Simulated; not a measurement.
H2AlS, SMILES `[AlH-][SH]` (charge -1, multiplicity 3).

Z-matrix (Å, degrees):
```
Al
H 1 1.6232
S 1 2.3165 2 116.96
H 3 1.3473 1 100.88 2 -90.16
```
Charge -1, spin multiplicity 3.

### Question
Give the CASSCF energy, the corrected energy and the weight of the reference for frozen-core fic-MRCISD+Q@CASSCF(2e,2o)/aug-cc-pVTZ // B3LYP-D3(BJ)/def2-TZVPD.

### Answer

```json
{
  "CASSCF energy": "-640.6505 Ha",
  "corrected_energy": "-640.9420 Ha",
  "weight_of_the_reference": "0.888"
}
```
